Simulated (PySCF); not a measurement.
def2 core potentials replace the inner electrons of Sn.

Delta-SCF ions had no search for a lower state. 

# (C6H5Sn)4Se6 (charge 0, multiplicity 1)

Computed with PBE0-D3(BJ)/def2-SVP // PBE-D3(BJ)/def2-SVP run with PySCF 2.14.0.

- HOMO = -6.71 eV
- dipole moment = 0.04 D
- LUMO = -2.10 eV
- HOMO–LUMO gap = 4.61 eV
- vertical ionisation energy (Delta-SCF) = 7.83 eV
- vertical electron affinity (Delta-SCF) = 1.06 eV
- total energy = -16188.4528 Ha
- cost = around 2.6 core-hours (rough)

Bonded distances (Å): Sn1–Se5 2.581, Sn1–Se6 2.565, Sn1–Se7 2.573, Sn1–C11 2.157, Sn2–Se5 2.565, Sn2–Se9 2.581, Sn2–Se10 2.572, Sn2–C22 2.157, Sn3–Se6 2.581, Sn3–Se8 2.565, Sn3–Se10 2.572, Sn3–C33 2.157, Sn4–Se7 2.573, Sn4–Se8 2.581, Sn4–Se9 2.565, Sn4–C44 2.157, C11–C12 1.408, C11–C16 1.408, C12–C13 1.404, C12–H17 1.102, C13–C14 1.404, C13–H18 1.101, C14–C15 1.404, C14–H19 1.101, C15–C16 1.405, C15–H20 1.101, C16–H21 1.102, C22–C23 1.409, C22–C27 1.408, C23–C24 1.404, C23–H28 1.102, C24–C25 1.404, C24–H29 1.101, C25–C26 1.404, C25–H30 1.101, C26–C27 1.405, C26–H31 1.101, C27–H32 1.102, C33–C34 1.407, C33–C38 1.409, C34–C35 1.405, C34–H39 1.102, C35–C36 1.404, C35–H40 1.101, C36–C37 1.404, C36–H41 1.101, C37–C38 1.404, C37–H42 1.101, C38–H43 1.102, C44–C45 1.408, C44–C49 1.408, C45–C46 1.405, C45–H50 1.102, C46–C47 1.404, C46–H51 1.101, C47–C48 1.404, C47–H52 1.101, C48–C49 1.404, C48–H53 1.101, C49–H54 1.102. Bond angles (°): Se5–Sn1–Se6 113.3, Se5–Sn1–Se7 112.4, Se5–Sn1–C11 104.5, Se6–Sn1–Se7 114.7, Se6–Sn1–C11 106.1, Se7–Sn1–C11 104.7, Se5–Sn2–Se9 113.3, Se5–Sn2–Se10 114.5, Se5–Sn2–C22 106.4, Se9–Sn2–Se10 112.2, Se9–Sn2–C22 104.3, Se10–Sn2–C22 105.0, Se6–Sn3–Se8 113.3, Se6–Sn3–Se10 112.2, Se6–Sn3–C33 104.3, Se8–Sn3–Se10 114.5, Se8–Sn3–C33 106.4, Se10–Sn3–C33 105.0, Se7–Sn4–Se8 112.3, Se7–Sn4–Se9 114.7, Se7–Sn4–C44 104.7, Se8–Sn4–Se9 113.4, Se8–Sn4–C44 104.5, Se9–Sn4–C44 106.1, Sn1–Se5–Sn2 100.9, Sn1–Se6–Sn3 100.9, Sn1–Se7–Sn4 100.6, Sn3–Se8–Sn4 100.9, Sn2–Se9–Sn4 100.9, Sn2–Se10–Sn3 101.0, Sn1–C11–C12 119.8, Sn1–C11–C16 120.2, C12–C11–C16 120.0, C11–C12–C13 119.8, C11–C12–H17 120.6, C13–C12–H17 119.6, C12–C13–C14 120.1, C12–C13–H18 119.7, C14–C13–H18 120.1, C13–C14–C15 120.1, C13–C14–H19 120.0, C15–C14–H19 120.0, C14–C15–C16 120.1, C14–C15–H20 120.2, C16–C15–H20 119.7, C11–C16–C15 119.9, C11–C16–H21 120.5, C15–C16–H21 119.6, Sn2–C22–C23 119.4, Sn2–C22–C27 120.5, C23–C22–C27 120.0, C22–C23–C24 119.8, C22–C23–H28 120.6, C24–C23–H28 119.5, C23–C24–C25 120.1, C23–C24–H29 119.8, C25–C24–H29 120.1, C24–C25–C26 120.1, C24–C25–H30 120.0, C26–C25–H30 120.0, C25–C26–C27 120.1, C25–C26–H31 120.2, C27–C26–H31 119.7, C22–C27–C26 119.9, C22–C27–H32 120.5, C26–C27–H32 119.6, Sn3–C33–C34 120.5, Sn3–C33–C38 119.4, C34–C33–C38 120.0, C33–C34–C35 119.9, C33–C34–H39 120.5, C35–C34–H39 119.6, C34–C35–C36 120.1, C34–C35–H40 119.7, C36–C35–H40 120.2, C35–C36–C37 120.1, C35–C36–H41 120.0, C37–C36–H41 120.0, C36–C37–C38 120.1, C36–C37–H42 120.1, C38–C37–H42 119.8, C33–C38–C37 119.8, C33–C38–H43 120.6, C37–C38–H43 119.5, Sn4–C44–C45 120.2, Sn4–C44–C49 119.7, C45–C44–C49 120.0, C44–C45–C46 119.9, C44–C45–H50 120.5, C46–C45–H50 119.6, C45–C46–C47 120.1, C45–C46–H51 119.7, C47–C46–H51 120.2, C46–C47–C48 120.1, C46–C47–H52 120.0, C48–C47–H52 120.0, C47–C48–C49 120.1, C47–C48–H53 120.1, C49–C48–H53 119.8, C44–C49–C48 119.8, C44–C49–H54 120.6, C48–C49–H54 119.6.
